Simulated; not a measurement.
Compare A (`N=C(N)BO`) with its isomer B (`NBNC=O`).

Calculated with an electronic-structure code (gas phase, PBE0-D4/def2-TZVP geometries, no zero-point term in ΔE). CBS: MP2 limit from def2 TZ/QZ plus the TZ coupled-cluster correction, frozen cores. This one scheme is used for every species. Functionals use def2-TZVPP. B3LYP here is the variant with VWN-RPA as its local correlation; programs differ in this. Each species was taken in one conformer, which may not be the lowest.

Q: Which isomer does CCSD(T)/CBS put lower? Give the gap. (Estimate.)

A: Computed: B, by 27.4 kcal/mol.

Q: Give E(B) − E(A) in kcal/mol with CCSD/def2-TZVPP, B3LYP-D4, MP2/def2-TZVPP, PBE-D4, PBE0-D4, r2SCAN-D4, HF/def2-TZVPP. (An estimate is asked.)

A: Computed: CCSD/def2-TZVPP -28.5, B3LYP-D4 -29.5, MP2/def2-TZVPP -28.7, PBE-D4 -28.9, PBE0-D4 -29.4, r2SCAN-D4 -29.6, HF/def2-TZVPP -31.8. None reverses the order clearly.

Largest T1 diagnostic: 0.015.

In def2-TZVPP, CCSD(T) changes the Hartree–Fock value by +3.8 kcal/mol (the triples alone add +0.5 kcal/mol) and MP2 changes it by +3.1 kcal/mol.

Wall-clock times of runs on species here (10 atoms): PBE-D4/def2-TZVPP single point (2 runs), 2.6 to 5.5 s each; PBE0-D4/def2-TZVP vibrational analysis, 4.6 min. They ran on 2 threads of AMD EPYC 7R13 or Arm Neoverse N1. The hosts were shared with other jobs. The program was a development build.
